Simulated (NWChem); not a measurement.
```tsv
	SMILES	formula	geometry optimised at
A	[O]=[Ta]([F])([F])[F]	TaOF3	PBE0/def2-SVP
B	O[Si@H]1N=C[SiH2]1	CH5NOSi2	B3LYP/6-31G* (spherical d)
C	C(F)(F)=C	C2H2F2	B3LYP/6-31G* (spherical d)
D	[SiH2]([SiH3])N=C=O	CH5NOSi2	B3LYP/6-31G* (spherical d)
```

Question: Rank by dipole moment, lowest first, as NWChem gives it at PBE/def2-TZVP; def2 core potentials past Kr. Flexible species stand in one conformer each, which need not be the lowest.

Answer: B (0.82 D), C (1.07 D), A (1.76 D), D (2.18 D)
